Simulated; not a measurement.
`COB(N)[SiH3]` + `NC(F)[TeH]` → `COB(N)N` + `FC([SiH3])[TeH]`  (redistribution)

Computed with an electronic-structure code on PBE0-D4/def2-TZVP structures; ΔE is electronic, products minus reactants. CCSD(T)/CBS is the MP2 limit (def2-TZVPP, def2-QZVPP) plus CCSD(T) − MP2 in def2-TZVPP, frozen cores. DFT in def2-TZVPP. B3LYP here is the variant with VWN-RPA as its local correlation; programs differ in this. Elements past krypton have def2 core potentials. For Te outer-core shells are correlated without core-valence functions, which leaves a few kJ/mol of doubt a bond. Each species was taken in one conformer, which may not be the lowest.

`COB(N)[SiH3]`:

```xyz
13

C     1.162   -1.272    1.013
O     0.183   -1.340    0.010
B    -0.458   -0.244   -0.496
N    -1.413   -0.473   -1.496
Si   -0.113    1.672    0.103
H     1.358   -0.243    1.334
H     2.095   -1.702    0.639
H     0.835   -1.849    1.881
H    -1.938    0.262   -1.931
H    -1.627   -1.398   -1.833
H     1.299    2.097   -0.119
H    -0.397    1.878    1.554
H    -0.986    2.611   -0.660
```

`NC(F)[TeH]`:

```xyz
8

N    -1.204   -0.203    0.544
C     0.176   -0.127    0.331
F     0.749    0.792    1.175
Te    0.701    0.465   -1.723
H    -1.756    0.522    0.112
H    -1.598   -1.119    0.405
H     0.641   -1.093    0.522
H     2.291    0.764   -1.365
```

`COB(N)N`:

Z-matrix (Å, degrees):
```
C
O 1 1.399
H 1 1.097 2 111.9
H 1 1.091 2 108.2 3 118.9
H 1 1.097 2 111.9 3 -122.2
B 2 1.381 1 120.8 3 61.2
N 6 1.416 2 116.1 1 179.9
N 6 1.420 2 121.8 1 -0.1
H 7 1.003 6 121.0 2 -0.1
H 7 1.002 6 124.4 2 180.0
H 8 1.002 6 123.4 2 0.2
H 8 1.003 6 123.0 2 179.9
```

`FC([SiH3])[TeH]`:

```xyz
9

F     0.543   -1.365    1.171
C    -0.196   -0.424    0.476
Si    0.631    0.010   -1.175
Te   -0.457    1.383    1.615
H    -1.202   -0.823    0.328
H    -0.380    0.670   -2.038
H     1.129   -1.232   -1.820
H     1.766    0.934   -0.924
H    -1.834    0.847    2.368
```

Is it downhill or uphill in electronic energy at CCSD(T)/CBS, and by how much? (Estimate.)

The program gave: Downhill: ΔE = -1.36 eV.

What do these levels give: B2PLYP, PBE0, B3LYP, HF/def2-TZVPP, CCSD(T)/def2-TZVPP, MP2/CBS(def2)? (Best estimate.)

The calculation gave: B2PLYP -1.31, PBE0 -1.19, B3LYP -1.25, HF/def2-TZVPP -1.44, CCSD(T)/def2-TZVPP -1.30, MP2/CBS(def2) -1.44 eV.

Largest T1 diagnostic among the species: 0.013.

From PBE to PBE0 (25 % exact exchange), in def2-TZVPP and without D4, ΔE moves by −0.10 eV. In def2-TZVPP, CCSD(T) changes the Hartree–Fock value by +0.14 eV (the triples alone add +0.04 eV) and MP2 changes it by +0.06 eV.

Wall-clock times of runs on species here (8 to 13 atoms): PBE0-D4/def2-TZVPP single point (4 runs), 1.4 to 3.7 s each; MP2/def2-QZVPP single point (4 runs), 8.5 to 23 s each; PBE0-D4/def2-TZVP relaxation (4 runs), 20 to 27 s each; CCSD(T)/def2-TZVPP single point (4 runs), 55 s to 2.9 min each; PBE0-D4/def2-TZVP vibrational analysis (3 runs), 59 s to 2.8 min each. They ran on 2 to 4 threads of various AMD EPYC, Arm Neoverse and Intel Xeon processors. The hosts were shared with other jobs. The program was a development build.
